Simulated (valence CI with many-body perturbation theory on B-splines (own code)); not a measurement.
E1 transitions of Pa⁷⁸⁺

Level of theory: valence CI with perturbative core correlation (CI+MBPT): three valence electrons over a frozen Dirac-Fock core [Ne], radial functions for each j: 11 s, 11 p, 10 d, 8 f, 5 g, 2 h, with the one-electron correlation potential Σ1 (screened to all orders), the two-electron term Σ2, the three-electron term Σ3, Breit, model QED; selected single and double excitations, second order for the rest, scaled by the run's own slope (own B-spline code, finite nucleus).

No measured spectrum was set against this ion. As an estimate, large intervals hold to a few tenths of a per cent, small ones and those within an open d or f shell to about a per cent.

Lines 1 to 50 of 579 in falling wavelength, among levels below 5519.5 eV, chosen from the strongest by gf and those to the six lowest levels. Wavelengths and rates use the calculated energies. Electric multipoles are in the length gauge, E1 and E2 with the static RPA response of the core. Weak lines are less certain than strong ones. Lines between different terms over intervals too small for the method are left out, as are lines whose strength nearly cancels. The highest levels of a list are the least certain.

Levels are named by their leading jj configuration (3d3/2^4 stands for four electrons in 3d with j = 3/2), which in mixed levels can hold well under half, so a name can repeat and another be missing. Letters in brackets count levels of one name in rising energy.

| λ vac (Å) | Upper | Lower | A (s⁻¹) | S (a.u.) |
| --- | --- | --- | --- | --- |
| 127.3 | (3s 3p1/2 4p1/2) J=1/2 [a] | (3s 3p1/2 4s) J=1/2 [a] | 1.79e+10 | 3.65e-02 |
| 126.8 | (3s 3p1/2 4p1/2) J=3/2 | (3s 3p1/2 4s) J=3/2 | 1.15e+10 | 4.64e-02 |
| 117.6 | (3s^2 4p1/2) J=1/2 | (3s^2 4s) J=1/2 | 2.44e+10 | 3.92e-02 |
| 103.7 | (3s 3p1/2 4p1/2) J=1/2 [b] | (3s 3p1/2 4s) J=3/2 | 3.17e+10 | 3.49e-02 |
| 63.13 | (3s 3p1/2 3p3/2) J=3/2 [a] | (3s^2 3p3/2) J=3/2 | 3.40e+09 | 1.69e-03 |
| 60.66 | (3p1/2 3d3/2 3d5/2) J=9/2 | (3s 3d3/2 3d5/2) J=7/2 [b] | 2.43e+10 | 2.68e-02 |
| 60.17 | (3p1/2 3p3/2 3d5/2) J=9/2 | (3s 3p3/2 3d5/2) J=7/2 [b] | 1.61e+10 | 1.73e-02 |
| 56.82 | (3p1/2 3d3/2 3d5/2) J=7/2 [a] | (3s 3d3/2 3d5/2) J=5/2 [a] | 2.32e+10 | 1.68e-02 |
| 56.11 | (3s 3p1/2 3p3/2) J=5/2 | (3s^2 3p3/2) J=3/2 | 2.71e+10 | 1.42e-02 |
| 55.93 | (3s 3p1/2 3d5/2) J=7/2 | (3s^2 3d5/2) J=5/2 | 4.12e+10 | 2.85e-02 |
| 55.56 | (3s 3p1/2 3d3/2) J=3/2 [a] | (3s 3p1/2 3p3/2) J=3/2 [b] | 1.16e+08 | 3.92e-05 |
| 54.92 | (3p1/2 3d5/2^2) J=9/2 | (3s 3d5/2^2) J=7/2 | 5.86e+10 | 4.79e-02 |
| 53.82 | (3p1/2 3d5/2^2) J=5/2 | (3s 3d5/2^2) J=3/2 | 4.91e+10 | 2.27e-02 |
| 53.44 | (3p1/2 3d3/2 3d5/2) J=9/2 | (3s 3d3/2 3d5/2) J=7/2 [a] | 2.08e+10 | 1.57e-02 |
| 52.19 | (3p1/2 3p3/2 3d3/2) J=7/2 | (3s 3p3/2 3d3/2) J=7/2 | 3.11e+10 | 1.75e-02 |
| 52.05 | (3p1/2 3p3/2 3d5/2) J=5/2 [a] | (3s 3p3/2 3d5/2) J=3/2 [a] | 4.30e+10 | 1.80e-02 |
| 52.03 | (3s 3p1/2^2) J=1/2 | (3s^2 3p1/2) J=1/2 | 7.11e+10 | 9.89e-03 |
| 50.90 | (3s 3p1/2 3p3/2) J=3/2 [b] | (3s^2 3p3/2) J=3/2 | 4.58e+10 | 1.19e-02 |
| 50.73 | (3p1/2 3d5/2^2) J=3/2 | (3s 3d5/2^2) J=5/2 | 7.43e+10 | 1.92e-02 |
| 50.69 | (3p1/2^2 3p3/2) J=3/2 | (3s 3p1/2 3p3/2) J=3/2 [b] | 6.25e+10 | 1.61e-02 |
| 50.45 | (3s 3p1/2 3d3/2) J=3/2 [a] | (3s 3p1/2 3p3/2) J=5/2 | 1.17e+10 | 2.96e-03 |
| 50.37 | (3p1/2^2 3d5/2) J=5/2 | (3s 3p1/2 3d5/2) J=3/2 | 5.90e+10 | 2.23e-02 |
| 49.89 | (3p1/2 3d5/2^2) J=5/2 | (3s 3d5/2^2) J=5/2 | 5.44e+10 | 2.00e-02 |
| 49.79 | (3p1/2 3d5/2^2) J=7/2 | (3s 3d5/2^2) J=9/2 | 7.31e+10 | 3.56e-02 |
| 49.56 | (3p1/2 3p3/2 3d5/2) J=3/2 [a] | (3s 3p3/2 3d5/2) J=5/2 [a] | 7.02e+10 | 1.69e-02 |
| 49.50 | (3p1/2^2 3d5/2) J=5/2 | (3s 3p1/2 3d5/2) J=5/2 [b] | 5.99e+10 | 2.15e-02 |
| 49.42 | (3s 3p1/2 3d3/2) J=5/2 | (3s 3p1/2 3p3/2) J=3/2 [b] | 1.82e+10 | 6.51e-03 |
| 49.13 | (3p1/2 3p3/2^2) J=5/2 | (3s 3p3/2^2) J=5/2 | 4.28e+10 | 1.50e-02 |
| 49.07 | (3p1/2 3d3/2 3d5/2) J=7/2 [b] | (3s 3d3/2 3d5/2) J=9/2 | 7.06e+10 | 3.29e-02 |
| 48.79 | (3p1/2 3p3/2 3d5/2) J=5/2 [a] | (3s 3p3/2 3d5/2) J=5/2 [a] | 4.24e+10 | 1.46e-02 |
| 48.35 | (3p1/2 3d5/2^2) J=9/2 | (3s 3d5/2^2) J=9/2 | 4.79e+10 | 2.67e-02 |
| 48.31 | (3p1/2 3p3/2 3d3/2) J=5/2 [a] | (3p1/2 3p3/2^2) J=5/2 | 5.09e+10 | 1.70e-02 |
| 48.28 | (3p1/2 3p3/2 3d5/2) J=7/2 [b] | (3s 3p3/2 3d5/2) J=7/2 [a] | 3.76e+10 | 1.67e-02 |
| 47.57 | (3s 3p1/2 3p3/2) J=1/2 | (3s^2 3p3/2) J=3/2 | 5.50e+10 | 5.85e-03 |
| 47.29 | (3p1/2^2 3d3/2) J=3/2 | (3s 3p1/2 3d3/2) J=5/2 | 1.22e+11 | 2.55e-02 |
| 47.26 | (3p1/2 3p3/2 3d5/2) J=5/2 [b] | (3s 3p3/2 3d5/2) J=7/2 [a] | 6.03e+10 | 1.89e-02 |
| 47.05 | (3p1/2^2 3d5/2) J=5/2 | (3s 3p1/2 3d5/2) J=7/2 | 1.12e+11 | 3.45e-02 |
| 47.03 | (3p1/2 3p3/2^2) J=3/2 | (3s 3p3/2^2) J=5/2 | 9.23e+10 | 1.90e-02 |
| 46.93 | (3p1/2 3p3/2 3d5/2) J=7/2 [a] | (3s 3p3/2 3d5/2) J=9/2 | 8.59e+10 | 3.51e-02 |
| 46.49 | (3p1/2 3p3/2 3d3/2) J=5/2 [b] | (3s 3p3/2 3d3/2) J=7/2 | 9.36e+10 | 2.79e-02 |
| 46.40 | (3p1/2^2 3p3/2) J=3/2 | (3s 3p1/2 3p3/2) J=5/2 | 1.01e+11 | 1.99e-02 |
| 46.19 | (3p1/2^2 3d3/2) J=3/2 | (3p1/2^2 3p3/2) J=3/2 | 8.21e+10 | 1.60e-02 |
| 45.87 | (3s 3p1/2 3d3/2) J=3/2 [a] | (3s 3p1/2 3p3/2) J=3/2 [a] | 2.18e+10 | 4.16e-03 |
| 45.66 | (3p1/2 3p3/2 3d5/2) J=9/2 | (3s 3p3/2 3d5/2) J=9/2 | 6.04e+10 | 2.84e-02 |
| 45.34 | (3s 3p1/2 3d3/2) J=5/2 | (3s 3p1/2 3p3/2) J=5/2 | 1.59e+10 | 4.40e-03 |
| 43.15 | (3s 3p1/2 3d3/2) J=1/2 | (3s 3p1/2 3p3/2) J=3/2 [b] | 3.19e+09 | 2.53e-04 |
| 43.12 | (3p1/2 3d3/2 3d5/2) J=9/2 | (3p1/2 3p3/2 3d5/2) J=9/2 | 4.92e+10 | 1.95e-02 |
| 42.49 | (3p1/2^2 3p3/2) J=3/2 | (3s 3p1/2 3p3/2) J=3/2 [a] | 1.20e+10 | 1.81e-03 |
| 41.06 | (3s 3p1/2 3d3/2) J=3/2 [b] | (3s 3p1/2 3p3/2) J=3/2 [b] | 3.17e+09 | 4.34e-04 |
| 38.78 | (3d3/2 3d5/2^2) J=11/2 | (3p3/2 3d5/2^2) J=11/2 | 3.40e+10 | 1.17e-02 |

Run time: the calculation behind this needed 64 s (wall time) on one thread of Arm Neoverse V1. The host was shared with other jobs.
